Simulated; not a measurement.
All-electron atom: the californium ion Cf4+ in [Rn] 5f8.

Calculated with a radial shooting solver on a logarithmic mesh with Libxc functionals: scalar-relativistic Kohn-Sham, PBE, spin-polarised, spherical densities, point nucleus; open shells are filled with parallel spins first (spin-orbit coupling, left out, can overturn this in heavy ions).

Energy parts (eV):
total: -896419.94
kinetic: 1088911.91
electron-nucleus: -2296965.01
Hartree: 326024.02
exchange-correlation: -14390.86

Orbitals (lengths in bohr, moments of r in powers of bohr):
| orbital | occ. | eigenvalue (eV) | <r> |
|---|---|---|---|
| 1s up | 1 | -135883.2 | 0.01236 |
| 1s down | 1 | -135883.2 | 0.01236 |
| 2s up | 1 | -26078.51 | 0.05189 |
| 2s down | 1 | -26078.48 | 0.05189 |
| 2p up | 3 | -21113.34 | 0.04936 |
| 2p down | 3 | -21113.31 | 0.04936 |
| 3s up | 1 | -6750.589 | 0.1341 |
| 3s down | 1 | -6749.738 | 0.1341 |
| 3p up | 3 | -5394.181 | 0.1401 |
| 3p down | 3 | -5393.276 | 0.1400 |
| 3d up | 5 | -4340.200 | 0.1278 |
| 3d down | 5 | -4339.487 | 0.1278 |
| 4s up | 1 | -1816.692 | 0.2886 |
| 4s down | 1 | -1816.152 | 0.2886 |
| 4p up | 3 | -1375.302 | 0.3140 |
| 4p down | 3 | -1374.860 | 0.3140 |
| 4d up | 5 | -974.0607 | 0.3247 |
| 4d down | 5 | -973.5641 | 0.3246 |
| 4f up | 7 | -563.3133 | 0.3156 |
| 4f down | 7 | -562.5058 | 0.3155 |
| 5s up | 1 | -451.2831 | 0.5890 |
| 5s down | 1 | -448.6816 | 0.5876 |
| 5p up | 3 | -311.1176 | 0.6668 |
| 5p down | 3 | -307.7670 | 0.6651 |
| 5d up | 5 | -175.1634 | 0.7701 |
| 5d down | 5 | -171.2468 | 0.7684 |
| 5f up | 7 | -50.5168 | 1.073 |
| 5f down | 1 | -46.6768 | 1.092 |
| 6s up | 1 | -101.5667 | 1.264 |
| 6s down | 1 | -98.1676 | 1.276 |
| 6p up | 3 | -66.4928 | 1.542 |
| 6p down | 3 | -64.0676 | 1.565 |
| 6d up | 0 | -35.3424 | 2.129 |
| 6d down | 0 | -34.1311 | 2.179 |
| 7s up | 0 | -33.6691 | 2.766 |
| 7s down | 0 | -32.9669 | 2.804 |

The highest occupied level is 5f down at -46.677 eV. The density falls to 0.001 e/bohr^3 at r = 3.22 bohr.

The run behind this took 0.5 s on one thread (processor not recorded).
